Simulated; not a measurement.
The numbers below are computed, except where a source is named.
Species: Ag IV. Configuration: [Kr] 4d6 4f2 (not the ground configuration). Level of theory: scalar-relativistic Kohn-Sham, exchange-only r2SCAN, spin-unpolarised, spherical densities, finite nucleus; meta-GGA in the generalised Kohn-Sham scheme; Fermi nuclear charge, rms radius 4.5454 fm (a radial shooting solver on a logarithmic mesh with Libxc functionals).

Radial electron density D(r) = 4 pi r^2 rho(r):

```
   r/bohr * D(r) (the largest magnitude, 75.7, reaches the edge; | marks zero)
 0.001663 | *
 0.002236 |   *
 0.003006 |     *
 0.004042 |        *
  0.00539 |             *
 0.007247 |                    *
 0.009744 |                            *
   0.0131 |                                    *
  0.01761 |                                         *
  0.02349 |                                           *
  0.03158 |                                       *
  0.04246 |                                     *
  0.05709 |                                        *
  0.07676 |                                                  *
   0.1024 |                                                      *
   0.1376 |                                            *
   0.1851 |                                    *
   0.2488 |                                         *
   0.3318 |                                         *
   0.4461 |                       *
   0.5998 |           *
   0.8064 |            *
    1.084 |          *
    1.446 |    *
    1.944 |*
    2.614 |*
    3.514 *
    4.725 *
    6.302 *
    8.473 *
    11.39 *
```

D(r) has 4 maxima, at r = 0.0219, 0.0960, 0.290, 0.846 bohr, and minima at 0.0431, 0.188, 0.650 bohr, inside which lie 2.01, 11.13, 29.02 electrons.

Timing: the calculation behind this needed 0.1 s on one thread (processor not recorded).
